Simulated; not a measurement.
The hassium ion Hs7+, 101 electrons, occupied as [Rn] 5f14 6d1.

Method: Dirac Kohn-Sham, BLYP, spin-unpolarised, spherical densities, point nucleus; open shells fill j = l - 1/2 first; computed with a radial shooting solver on a logarithmic mesh with Libxc functionals.

Energy parts (eV):
| part | energy |
|---|---|
| total | -1168899.03 |
| kinetic | 1632934.92 |
| electron-nucleus | -3196438.01 |
| Hartree | 412387.26 |
| exchange-correlation | -17783.19 |

Orbitals (lengths in bohr, moments of r in powers of bohr; <r^-3> diverges for s and p1/2):
orbital,occ.,eigenvalue (eV),<1/r>,<r^-3>
1s1/2,2,-174599.0,173.9,-
2s1/2,2,-34923.95,45.85,-
2p1/2,2,-33795.98,45.51,-
2p3/2,4,-24926.99,27.52,64340
3s1/2,2,-9313.601,16.13,-
3p1/2,2,-8812.151,15.95,-
3p3/2,4,-6684.531,11.16,17180
3d3/2,4,-5964.920,11.06,3104
3d5/2,6,-5586.712,10.30,2132
4s1/2,2,-2661.687,6.860,-
4p1/2,2,-2427.986,6.718,-
4p3/2,4,-1830.877,5.085,4943
4d3/2,4,-1484.952,4.917,867.5
4d5/2,6,-1385.370,4.647,575.5
4f5/2,6,-930.2453,4.427,154.5
4f7/2,8,-901.4146,4.326,140.9
5s1/2,2,-725.8810,3.146,-
5p1/2,2,-625.6183,3.021,-
5p3/2,4,-459.9001,2.388,1363
5d3/2,4,-318.9408,2.179,212.4
5d5/2,6,-295.1401,2.067,137.8
5f5/2,6,-132.3169,1.662,25.42
5f7/2,8,-127.7529,1.619,22.71
6s1/2,2,-191.6870,1.370,-
6p1/2,2,-157.7426,1.256,-
6p3/2,4,-124.8320,1.006,260.9
6d3/2,1,-84.9723,0.8126,30.27
6d5/2,0,-81.6074,0.7766,19.60
7s1/2,0,-76.5604,0.6312,-
7p1/2,0,-66.0289,0.5749,-
7p3/2,0,-57.7155,0.5006,71.76

The highest occupied level is 6d3/2 at -84.972 eV. Summed over all electrons, <r^2> = 35.76 bohr^2, which gives a Langevin (diamagnetic) susceptibility term of -28.3 x 10^-6 cm^3/mol. The density falls to 0.001 e/bohr^3 at r = 2.83 bohr. For comparison, the ionisation energy in NIST's Atomic Spectra Database is 91.7 eV (semi-empirical). In exact Kohn-Sham theory the highest level is minus the ionisation energy, but local and semilocal functionals leave it too shallow, through self-interaction and a potential that decays too fast; potentials with the right tail come closer.

Beside tabulated values, note that spin-unpolarised runs miss the spin-polarisation part of the exchange energy of open shells.

The calculation behind this took 0.35 s (wall time) on one thread (processor not recorded).
